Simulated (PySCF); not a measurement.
Positional isomers: benzothiophene chloro+silyl. Gas-phase values, no solvent. Strings in code marks are SMILES.

Method: PySCF with ωB97X-D3(BJ)/def2-TZVP // PBE0-D3(BJ)/def2-SVP. Delta-SCF ions had no search for a lower state. Excitations are Tamm–Dancoff values on a coarser integration grid. The basis has no diffuse functions, so Rydberg states are missing or too high.

```tsv
species	HOMO–LUMO gap (eV)	vertical electron affinity (Delta-SCF) (eV)	dipole moment (D)	brightest of the four lowest singlets (TDA) (eV)	S1 oscillator strength
`[SiH3]c1cc(Cl)c2ccsc2c1`	…	…	…	6.12	0.084
`c1(cc(cc2ccsc21)Cl)[SiH3]`	9.29	-0.21	1.75	…	0.027
`[SiH3]c1cc2ccsc2cc1Cl`	9.37	–	2.36	6.08	0.014
`c12sccc2c(ccc1[SiH3])Cl`	9.19	-0.22	0.34	6.05	0.034
```

Complete the blanks.


- `[SiH3]c1cc(Cl)c2ccsc2c1`, HOMO–LUMO gap (eV): 9.14
- `[SiH3]c1cc(Cl)c2ccsc2c1`, vertical electron affinity (Delta-SCF) (eV): -0.18
- `[SiH3]c1cc(Cl)c2ccsc2c1`, dipole moment (D): 1.17
- `c1(cc(cc2ccsc21)Cl)[SiH3]`, brightest of the four lowest singlets (TDA) (eV): 5.98
